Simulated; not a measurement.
The cluster In3N4⁻. Total charge -1; singlet. Geometry B3LYP-D4/def2-SVPD, basis def2-TZVPD.

Cartesian coordinates in Å:
```
In -0.782 -2.530 0.293
In 2.467 0.542 -0.845
In -1.685 1.988 0.554
N -1.230 -0.270 0.421
N 0.000 0.000 0.000
N 0.390 1.261 -0.146
N 0.840 -0.991 -0.276
```

| run | HOMO (eV) | LUMO (eV) |
| --- | --- | --- |
| A | -0.97 | 1.27 |
| B | -2.71 | 2.50 |
| C | -1.25 | 1.41 |
| D | -1.62 | 1.75 |
| E | -0.80 | 1.12 |

In the def2 sets In takes a core potential; there is no spin–orbit coupling. HSE06 is defined as in plane-wave codes, on full-range PBE exchange. Another isomer (singlet) lies 0.90 eV lower at PBE0-D4/def2-TZVPD; other spin states weren't run for this one.

**Question.** The runs used CAM-B3LYP, HSE06, PBE, PBE0, r2SCAN. Estimate which is which.

**Answer.** A r2SCAN (0 % exact exchange); B CAM-B3LYP (range-separated); C HSE06 (range-separated); D PBE0 (25 % exact exchange); E PBE (0 % exact exchange). Exact exchange lowers occupied and raises empty levels; among semilocal functionals meta-GGAs tend to open the gap a little, and such runs are hard to tell apart. The gap grows from 1.93 eV (PBE) to 5.21 eV (CAM-B3LYP).

Run times: 5 timed runs behind this (inputs of 7 atoms) took 3.4 to 7.5 s of wall time each (median 6.5 s), on 4 threads of Intel Xeon 6975P-C. Of these: PBE0-D4/def2-TZVPD single point, 7.5 s. Launch command: `dft run in.yaml --threads 4 --pin off --events-out ev --progress --plain --max-ram 4787MiB`. The hosts were shared, and the program was a development build.
